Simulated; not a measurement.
An input meant for Be3Se3⁺ (charge 1, doublet).

```yaml
crystal:
  periodic: [false, false, false]
  atoms:
    - {symbol: h, position_ang: [-1.453544, 0.073349, 0.066368]}
    - {symbol: Be, position_ang: [0.793164, 1.221642, 0.029320]}
    - {symbol: Be, position_ang: [0.660220, -1.294795, -0.096595]}
    - {symbol: Se, position_ang: [-1.053773, 2.066842, 0.153962]}
    - {symbol: Se, position_ang: [2.319733, -0.117223, -0.105998]}
    - {symbol: Se, position_ang: [-1.265801, -1.949804, -0.047068]}
basis:
  gaussian: {orbitals: def2-SVPD}
total_charge: 1
magnetization: {spin_polarized: true, initial_magnetization: 1}
hamiltonian: {xc: {name: B2PLYP}}
```

```sh
$ dft run in.yaml --threads 4 --pin off --events-out ev --progress --plain --max-ram 4787MiB
```

Q: Predict how the program answers.

A: The program refused the input. An element symbol is wrong.
```
Error: YAML parse error: error: line 4 column 16: `h` is not an element symbol (H … Og, case-exact)
 --> <input>:4:16
2 |   periodic: [false, false, false]
3 |   atoms:
4 |     - {symbol: h, position_ang: [-1.453544, 0.073349, 0.066368]}
5 |     - {symbol: Be, position_ang: [0.793164, 1.221642, 0.029320]}
6 |     - {symbol: Be, position_ang: [0.660220, -1.294795, -0.096595]}
```

Time and hardware: the run behind this (6 atoms in its input) lasted 0.05 s of wall time on 4 threads of Intel Xeon Platinum 8375C. The host was shared with other jobs. The program was a development build.
